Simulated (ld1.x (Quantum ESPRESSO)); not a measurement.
## Scattering properties, ultrasoft potential for Cr

```
Element                 : chromium
Generator               : ld1.x (Quantum ESPRESSO) 7.5
Type                    : ultrasoft
Functional              : PW91
Relativity              : fully relativistic
Frozen core             : [Ne] 3s2
Valence charge          : 12
Reference configuration : 3p6 3d5 4s1 4p0
Partial waves           : 4s (bound): rcut 1.90, rcutus 2.55 bohr; 4s channel at 0.05 Ry: rcut 1.90, rcutus 2.55 bohr; 3p (bound): rcut 1.40, rcutus 1.95 bohr; 4p (bound, empty): rcut 1.40, rcutus 1.95 bohr; 3d (bound): rcut 1.40, rcutus 1.85 bohr; 3d channel at 0.95 Ry: rcut 1.40, rcutus 1.85 bohr
Local potential         : all-electron potential smoothed inside 1.95 bohr (lloc = -1)
Core correction         : none
Augmentation charge     : PSQ, radius 1.60 bohr
```

Open shells are filled in proportion to 2j + 1 (rel_dist='average').

The phase is arctan(r·u′/u) with u = r·R(r), unwrapped; energies in Ry, scanned from -5 to 5 Ry. A pole is an energy at which the radial function vanishes at the test radius. The pseudo phase is shifted by a multiple of π to meet the all-electron one at the reference energy, and phase errors are pseudo minus all-electron; the curves can meet again beyond the range given. Levels narrower than the energy grid can be missing from the lists of poles.

```json
{"channel": "s", "radius (bohr)": "2.76", "reference energy (Ry)": "-0.30", "poles, all-electron": "1.60", "poles, pseudo": "1.57, 2.22", "unbroken range about the reference energy with phases within 0.05 rad": "below 2.0", "phase error 1 Ry above the reference energy (rad)": "-0.000"}
{"channel": "p1/2", "radius (bohr)": "2.76", "reference energy (Ry)": "-0.08", "poles, all-electron": "-3.37, 2.46", "poles, pseudo": "-3.37, 2.41", "unbroken range about the reference energy with phases within 0.05 rad": "below 4.1", "phase error 1 Ry above the reference energy (rad)": "-0.003"}
{"channel": "p3/2", "radius (bohr)": "2.76", "reference energy (Ry)": "-0.08", "poles, all-electron": "-3.30, 2.50", "poles, pseudo": "-3.30, 2.44", "unbroken range about the reference energy with phases within 0.05 rad": "below 4.2", "phase error 1 Ry above the reference energy (rad)": "-0.003"}
{"channel": "d3/2", "radius (bohr)": "2.76", "reference energy (Ry)": "-0.22", "poles, all-electron": "-0.04, 4.00", "poles, pseudo": "-0.04, 4.03", "unbroken range about the reference energy with phases within 0.05 rad": "the whole range", "phase error 1 Ry above the reference energy (rad)": "+0.000"}
{"channel": "d5/2", "radius (bohr)": "2.76", "reference energy (Ry)": "-0.22", "poles, all-electron": "-0.03, 4.01", "poles, pseudo": "-0.03, 4.03", "unbroken range about the reference energy with phases within 0.05 rad": "the whole range", "phase error 1 Ry above the reference energy (rad)": "+0.000"}
```

Phases in the d5/2 channel:

```tsv
E (Ry)	all-electron	pseudo
-5.00	1.411	1.411
-4.48	1.403	1.403
-3.96	1.393	1.393
-3.44	1.380	1.380
-2.92	1.364	1.364
-2.40	1.344	1.344
-1.88	1.315	1.315
-1.36	1.269	1.269
-0.84	1.170	1.170
-0.32	0.150	0.150
0.20	-1.758	-1.758
0.72	-1.977	-1.977
1.24	-2.352	-2.352
1.76	-3.475	-3.474
2.28	-4.273	-4.272
2.80	-4.515	-4.514
3.32	-4.626	-4.624
3.84	-4.694	-4.692
4.36	-4.747	-4.744
4.88	-4.798	-4.792
```

Cost: the calculation behind this took 3.1 s (wall time) on one thread (processor not recorded).
